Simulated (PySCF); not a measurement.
Cards and structures have been mixed up. Pair them.

Structures:
1. `CSc1ccc(O)o1`
2. `FC(F)[Si@@H]1C[C@H]1CCl`
3. `[NH3]->[Al]([F])([F])[F]`
4. `C1CN[SiH2]N1`
5. `[OH2]->[Ti](<-[OH2])([Cl])([Cl])([Cl])[Cl]`
6. `N#[C][Ga-]([C]#N)([C]#N)[C]#N`

Card P (geometry GFN2-xTB):
- Rotational constants A, B, C: 4.366, 0.502, 0.477 GHz
- Static isotropic polarisability (wB97X-D/def2-SVPD): 91.1 au
- HOMO energy (wB97X-D/def2-SVPD): -9.35 eV
- Point group: C1
- Lowest singlet excitation (TDDFT wB97X-D/def2-SVPD): 6.64 eV (187 nm, f = 0.230)

Card Q (geometry PBE0-D3(BJ)/def2-SVP):
* Rotational constants A, B, C: 0.939, 0.842, 0.809 GHz
* Static isotropic polarisability (CAM-B3LYP/def2-SVPD): 114.9 au
* Dipole moment (CAM-B3LYP/def2-SVPD): 4.07 D
* Lowest singlet excitation (TDDFT CAM-B3LYP/def2-SVPD): 3.71 eV (335 nm, f = 0.002)
* Lowest triplet excitation (Tamm–Dancoff) (TDA CAM-B3LYP/def2-SVPD): 3.48 eV
* HOMO energy (CAM-B3LYP/def2-SVPD): -9.94 eV
* Core binding energies (ΔSCF SCAN, pcX-2 on the ionised atom (unc-x2c-TZVPall on a metal), pcseg-1 elsewhere, spin-free X2C, 2p3/2 from a spin–orbit splitting computed afterwards within the 2p shell): Cl2p3/2 204.9 (×2), Cl2p3/2 205.1 (×2), Ti2p3/2 464.2, O1s 541.0 (×2), Cl1s 2827.5 (×2), Cl1s 2827.7 (×2) eV

Card R (geometry PBE0-D3(BJ)/def2-SVP):
- Rotational constants A, B, C: 1.031, 1.028, 1.024 GHz
- Static isotropic polarisability (CAM-B3LYP/def2-SVPD): 86.0 au
- Strongest line among the 15 lowest singlet transitions (TDDFT CAM-B3LYP/def2-SVPD): S10/S11/S12 at 7.63 eV (163 nm, f = 0.015 summed over these states)
- Lowest singlet excitation (TDDFT CAM-B3LYP/def2-SVPD): 7.21 eV (172 nm, f = 0.000)
- 13C chemical shifts (computed TMS as zero) by class (GIAO B3LYP/pcSseg-1 (pcSseg-2 on Ga)): 129.9 (4 C) ppm
- HOMO energy (CAM-B3LYP/def2-SVPD): -7.78 eV

Card S (geometry PBE0-D3(BJ)/def2-SVP):
- Rotational constants A, B, C: 6.361, 4.493, 2.874 GHz
- Static isotropic polarisability (B3LYP/def2-SVPD): 65.0 au
- Lowest singlet excitation (TDDFT B3LYP/def2-SVPD): 5.57 eV (223 nm, f = 0.009)
- Point group: C2
- Lowest triplet excitation (Tamm–Dancoff) (TDA B3LYP/def2-SVPD): 5.35 eV
- 13C chemical shifts (computed TMS as zero) by class (GIAO PBE0/pcSseg-1): 46.9 (2 C) ppm

Card T (geometry PBE0-D3(BJ)/def2-SVP):
- Rotational constants A, B, C: 3.304, 3.298, 3.236 GHz
- Static isotropic polarisability (B3LYP/def2-SVPD): 32.1 au
- Dipole moment (B3LYP/def2-SVPD): 6.35 D
- Isotropic shieldings of nuclei other than C and H, by class (GIAO B3LYP/pcSseg-1 (pcSseg-2 on Al)): 234 (1 N), 366 (3 F), 504 (1 Al) ppm
- Strongest line among the 15 lowest singlet transitions (TDDFT B3LYP/def2-SVPD): S2 at 8.47 eV (146 nm, f = 0.132)
- Lowest singlet excitation (TDDFT B3LYP/def2-SVPD): 8.14 eV (152 nm, f = 0.000)
- HOMO energy (B3LYP/def2-SVPD): -10.23 eV

Card U (geometry GFN2-xTB):
- Rotational constants A, B, C: 3.806, 1.189, 0.911 GHz
- Static isotropic polarisability (PBE0/def2-SVPD): 87.0 au
- 13C chemical shifts (computed TMS as zero) by class (GIAO PBE0/pcSseg-1): 165.5 (1 C), 138.8 (1 C), 111.8 (1 C), 88.1 (1 C), 17.5 (1 C) ppm
- Strongest line among the 6 lowest singlet transitions (TDDFT PBE0/def2-SVPD): S3 at 5.21 eV (238 nm, f = 0.299)
- Dipole moment (PBE0/def2-SVPD): 2.06 D
- Isotropic shieldings of nuclei other than C and H, by class (GIAO PBE0/pcSseg-1): 59 (1 O), 228 (1 O), 511 (1 S) ppm
- Lowest singlet excitation (TDDFT PBE0/def2-SVPD): 4.21 eV (295 nm, f = 0.000)

Species are written as SMILES; each is one conformer at its optimised geometry, gas phase, non-relativistic unless stated. Electronic properties by PySCF. Metal 2p energies of this one-determinant scheme are less reliable than its 1s energies. NMR classes are plain means over equivalent atoms (diastereotopic ones count apart unless rotation or inversion swaps them), as if these changed places fast.

**Question.** Which card belongs to which structure?

**Answer.** P = 2, Q = 5, R = 6, S = 4, T = 3, U = 1. What ties each card to its structure:
- 1 (card U), C5H6O2S, monoisotopic mass 130.0 u, 8 heavy atoms: 5 C in 5 classes; the least shielded carbon (165.5 ppm) is an aromatic carbon bearing oxygen; an asymmetric top with C = 0.911 GHz; polarisability 87.0 au for 68 electrons; dipole 2.06 D.
- 2 (card P), C4H7ClF2Si, monoisotopic mass 156.0 u, 8 heavy atoms: point group C1; an asymmetric top with C = 0.477 GHz, the lowest such constant on the cards; polarisability 91.1 au for 80 electrons.
- 3 (card T), AlF3H3N, monoisotopic mass 101.0 u, 5 heavy atoms: a nearly spherical top with C = 3.236 GHz, the highest such constant on the cards; polarisability 32.1 au for 50 electrons; dipole 6.35 D.
- 4 (card S), C2H8N2Si, monoisotopic mass 88.0 u, 5 heavy atoms: 2 C in 1 class; point group C2; an asymmetric top with C = 2.874 GHz; polarisability 65.0 au for 48 electrons.
- 5 (card Q), Cl4H4O2Ti, monoisotopic mass 223.8 u, 7 heavy atoms: core lines of Cl, O and Ti; an asymmetric top with C = 0.809 GHz; polarisability 114.9 au for 110 electrons; dipole 4.07 D.
- 6 (card R), [C4GaN4]-, monoisotopic mass 172.9 u, 9 heavy atoms: 4 C in 1 class; a HOMO at -7.78 eV for the only species of charge -1; a spherical top (constants that symmetry makes equal differ by optimisation noise) with C = 1.024 GHz; polarisability 86.0 au for 84 electrons. NMR values of atoms bound to Ga lack the spin–orbit term that these neighbours bring.

Timing: 15 timed runs behind this (inputs of 8 to 15 atoms) needed 4.8 s to 6.5 min of wall time each (median 30 s), on one thread of various AMD EPYC, Arm Neoverse and Intel Xeon processors (where recorded). Among them: B3LYP/pcSseg-1 Al:pcSseg-2 NMR shielding (8 atoms), 4.8 s; PBE0/pcSseg-1 NMR shielding (2 runs, 13 to 14 atoms), 10 to 19 s each; TDDFT PBE0/def2-SVPD (14 atoms), 30 s; TDDFT B3LYP/def2-SVPD (2 runs, 8 to 13 atoms), 10 to 52 s each; TDDFT CAM-B3LYP/def2-SVPD (2 runs, 9 to 11 atoms), 52 s to 3 min each; TDDFT wB97X-D/def2-SVPD (15 atoms), 2.2 min. This isn't a like-for-like benchmark. Some hosts were shared with other jobs, which can slow a run.
